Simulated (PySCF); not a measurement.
# Two-component Hartree-Fock for Es⁸⁹⁺ (einsteinium, charge +89)

Start: [Ne]. Calculated with PySCF 2.14 in an uncontracted even-tempered set (16 s from 92 bohr⁻², ratio 2.4; 14 p from 120 bohr⁻², ratio 2.4; 5 d from 400 bohr⁻², ratio 2.6; 4 f from 610 bohr⁻², ratio 2.6): generalised Hartree-Fock with the X2C-1e Hamiltonian and a Gaussian nucleus; one run each with spin-orbit coupling (SO) switched off, then screened by Boettger's factors.

```csv
spinor shell,electrons,"ε, spin-free (eV)","ε, screened SO (eV)",weight of nominal j (screened SO),"rms radius, screened SO (bohr)"
1s1/2,2,-149199.7,-149105.1,1.000,0.0136
2s1/2,2,-36232.8,-36208.7,1.000,0.0544
2p1/2,2,-31141.8,-35434.0,1.000,0.0451
```

Where does 2p3/2 lie, and what is the 2p spin-orbit splitting (screened SO)?

At -29724.6 eV, 5709.4 eV above 2p1/2.

```
   quantity     spin-free   screened SO
E (hartree)  -21501.95261  -21612.52282
        M_J             0             0
       ⟨J²⟩         0.000         0.000
       ⟨L²⟩         0.000         0.140
       ⟨S²⟩         0.000         0.140
```

Breit and QED terms are absent; they matter most for the inner s and p1/2 levels.

Densities and radii are taken from the X2C orbitals without a picture-change correction, which distorts them close to the nucleus.

Without spin-orbit coupling the j labels of p, d and f shells carry no meaning; the spin-free column gives the mean over the occupied spinors of each nl shell.
